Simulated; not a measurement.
One change: `[CH3][Ta](=[S])([Cl])[Cl]` becomes `[OH][Ta](=[S])([Cl])[Cl]`.

PBE0-D4/def2-TZVP geometries, multiplicity 1. Each molecule was computed in one conformer, which needn't be the lowest.

Elements past krypton have def2 core potentials.

```csv
property,`[CH3][Ta](=[S])([Cl])[Cl]`
LUMO energy (PBE/def2-TZVPP) / eV,-3.39
HOMO energy (PBE/def2-TZVPP) / eV,-6.81
HOMO energy (ωB97M-V/def2-TZVPP) / eV,-10.03
LUMO energy (PBE0/def2-TZVPP) / eV,-2.58
"ideal-gas entropy at 298 K and 1 bar (rigid rotor, harmonic PBE0-D4/def2-TZVP) / J/(mol·K)",393
LUMO energy (ωB97M-V/def2-TZVPP) / eV,-0.48
```

Task: What does the change do to each property? (An estimate is asked.)

Result: Computed: 
```csv
property,`[OH][Ta](=[S])([Cl])[Cl]`,shift
LUMO energy (PBE/def2-TZVPP) / eV,-3.10,0.29
HOMO energy (PBE/def2-TZVPP) / eV,-6.84,-0.03
HOMO energy (ωB97M-V/def2-TZVPP) / eV,-10.07,-0.04
LUMO energy (PBE0/def2-TZVPP) / eV,-2.37,0.21
"ideal-gas entropy at 298 K and 1 bar (rigid rotor, harmonic PBE0-D4/def2-TZVP) / J/(mol·K)",377,-16
LUMO energy (ωB97M-V/def2-TZVPP) / eV,-0.30,0.18
```

With PBE0 the HOMO falls by 0.06 eV and the LUMO rises by 0.21 eV, so the gap widens by about 0.27 eV. PBE moves the HOMO by -0.03 eV and ωB97M-V by -0.04 eV. The zero-point energy changes by -56.5 kJ/mol with -6 modes.

Wall-clock times of runs on species here (6 to 8 atoms): PBE0-D4/def2-TZVPP single point (2 runs), 3 to 5.5 s each; B97M-V/def2-TZVPP single point (2 runs), 7.5 to 16 s each; PBE0-D4/def2-TZVP relaxation (2 runs), 25 to 30 s each; PBE0-D4/def2-TZVP vibrational analysis (2 runs), 87 s to 2.9 min each. They ran on 4 threads of AMD EPYC 7B13 or Arm Neoverse V1. The hosts were shared with other jobs. The program was a development build.
